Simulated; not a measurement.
Program: an electronic-structure code.

The input (input.yaml):

```yaml
crystal:
  periodic: [false, false, false]
  atoms:
    - { symbol: Al, position_ang: [0.19639, -1.36025, 0.306174] }
    - { symbol: O, position_ang: [0.664168, -0.654642, -1.283911] }
    - { symbol: H, position_ang: [-0.828131, -2.586433, 0.207306] }
    - { symbol: H, position_ang: [1.382508, -1.347343, 1.377519] }
    - { symbol: H, position_ang: [-0.521411, 1.070755, 0.44914] }
    - { symbol: "N", position_ang: [-0.923241, 0.240186, 0.946818] }
    - { symbol: H, position_ang: [0.573248, 1.043685, -1.221749] }
    - { symbol: O, position_ang: [0.417479, 1.937682, -0.810103] }
    - { symbol: H, position_ang: [0.520147, -1.160614, -2.092415] }
    - { symbol: H, position_ang: [-0.86946, 0.412385, 1.953699] }
    - { symbol: H, position_ang: [-1.915859, 0.187713, 0.703641] }
    - { symbol: H, position_ang: [1.30406, 2.216878, -0.53632] }
basis:
  gaussian: { orbitals: cc-pVDZ }
hamiltonian:
  xc: b3lyp
  dispersion: d4
neb:
  order_check: false
  images: 9
  f_tol: 0.03
  max_iterations: 8
  max_displacement: 0.02
  optimiser: lbfgs
  final_atoms:
    - { symbol: Al, position_ang: [0.19639, -1.36025, 0.306174] }
    - { symbol: O, position_ang: [0.664168, -0.654642, -1.283911] }
    - { symbol: H, position_ang: [-0.828131, -2.586433, 0.207306] }
    - { symbol: H, position_ang: [1.382508, -1.347343, 1.377519] }
    - { symbol: H, position_ang: [-0.521411, 1.070755, 0.44914] }
    - { symbol: "N", position_ang: [-0.923241, 0.240186, 0.946818] }
    - { symbol: H, position_ang: [0.573248, 1.043685, -1.221749] }
    - { symbol: O, position_ang: [0.417479, 1.937682, -0.810103] }
    - { symbol: H, position_ang: [0.520147, -1.160614, -2.092415] }
    - { symbol: H, position_ang: [-0.86946, 0.412385, 1.953699] }
    - { symbol: H, position_ang: [-1.915859, 0.187713, 0.703641] }
    - { symbol: H, position_ang: [1.30406, 2.216878, -0.53632] }
  initial_path: idpp
```

Run as:

```bash
$ dft run input.yaml --threads 2 --pin off --max-ram 3072MiB --backend cpu --events-out ev --progress --plain --runs-dir out
```

Task: Does this input run?

Result: The input was rejected before any iteration.

```
Error: invalid value for `neb.final_atoms`: is identical to crystal.atoms — the two endpoints must differ for a path to exist
```

Cost: the B3LYP-D4/cc-pVDZ path search behind this (12 atoms in its input) lasted 0.02 s of wall time on 2 threads of Arm Neoverse V2. The host was shared, so the time is rough. The program was a development build.
